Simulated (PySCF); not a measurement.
**Telling isomers of C8H6O2 apart by NMR**

Equivalent nuclei averaged, in vacuum, single conformer, non-relativistic Hamiltonian. PBE0/pcSseg-1 with gauge-including orbitals; GFN2-xTB structure; PySCF 2.14.0 with density-fitted response routines.

Shifts are taken against calculated references (same method and geometry level): $^{1}$H (σref 31.72) and $^{13}$C (σref 186.93) vs TMS. Where no couplings were computed, multiplicities follow the n + 1 count of equivalent neighbours, and m marks all less simple cases (inequivalent or close neighbours, rings, F or P nearby). Acid and N–H amide carbonyl carbons lie up to 10 ppm further downfield in solution (hydrogen bonding). Shifts are as computed. Against solution values, carbons near 30 ppm lie about +3 ppm off and those near 130 ppm about +5 ppm. Of 1211 compounds with measured shifts, 218 miss one by over three times the rms of a fit or turn the order of signals round; such compounds aren't used in these exercises. OH and NH positions are gas-phase values without hydrogen bonding to other molecules.

(1) Tabulate the signals of `C=C(C)C#CC#CC(=O)O`, `C#C/C=C/C#CC(=O)OC`, `c1coc(-c2ccoc2)c1` and their relative energies.

(2) What is the quickest way to tell C=C(C)C#CC#CC(=O)O from c1coc(-c2ccoc2)c1?

(3) What is the quickest way to tell C#C/C=C/C#CC(=O)OC from c1coc(-c2ccoc2)c1?

(4) What is the quickest way to tell C=C(C)C#CC#CC(=O)O from C#C/C=C/C#CC(=O)OC?

Results:

(1) 
```tsv
SMILES	carbon types	δC	δH	E rel. (kcal/mol)
C=C(C)C#CC#CC(=O)O	6×C 1×CH2 1×CH3	158.1, 140.4, 133.1, 90.2, 83.6, 80.5, 78.4, 26.1	6.33 (br s, 1H), 6.17 (m, 1H), 6.12 (m, 1H), 2.10 (s, 3H)	54.7
C#C/C=C/C#CC(=O)OC	4×C 3×CH 1×CH3	161.2, 139.1, 130.0, 101.7, 98.4, 89.4, 86.8, 53.8	6.65 (m, 1H), 6.44 (d, 1H), 3.93 (s, 3H), 3.50 (d, 1H)	70.7
c1coc(-c2ccoc2)c1	2×C 6×CH	154.7, 147.9, 145.5, 143.1, 125.3, 118.2, 114.0, 112.6	7.97 (m, 1H), 7.48 (m, 1H), 7.48 (m, 1H), 6.90 (m, 1H), 6.82 (m, 1H), 6.75 (m, 1H)	0.0
```

Energies are electronic energies at PBE0/pcSseg-1 on these geometries, without zero-point or thermal terms, each for the one conformer computed, which needn't be the lowest.

(2) Both give the same number of carbon signals, but DEPT or the intensities differ. The first has a terminal =CH2 carbon at 140.4 ppm, the second an aromatic CH next to the ring oxygen at 147.9 ppm. Their most deshielded carbons lie at 158.1 and 154.7 ppm. In the proton spectra the most deshielded non-exchanging signals are 6.17 (m, 1H) and 7.97 (m, 1H).

(3) Both give the same number of carbon signals, but DEPT or the intensities differ. The first has a methyl carbon bonded to O (CH3) at 53.8 ppm, the second a substituted aromatic carbon (C) at 125.3 ppm. Their most deshielded carbons lie at 161.2 and 154.7 ppm. In the proton spectra the most deshielded non-exchanging signals are 6.65 (m, 1H) and 7.97 (m, 1H).

(4) Both give the same number of carbon signals, but DEPT or the intensities differ. The first has a terminal =CH2 carbon at 140.4 ppm, the second an alkene CH at 139.1 ppm. Their most deshielded carbons lie at 158.1 and 161.2 ppm. In the proton spectra the most deshielded non-exchanging signals are 6.17 (m, 1H) and 6.65 (m, 1H).

Time and hardware: 3 timed runs behind this (PBE0/pcSseg-1 NMR shielding; inputs of 16 atoms) took 25 s to 1.9 min of wall time each, on one thread (processor not recorded).
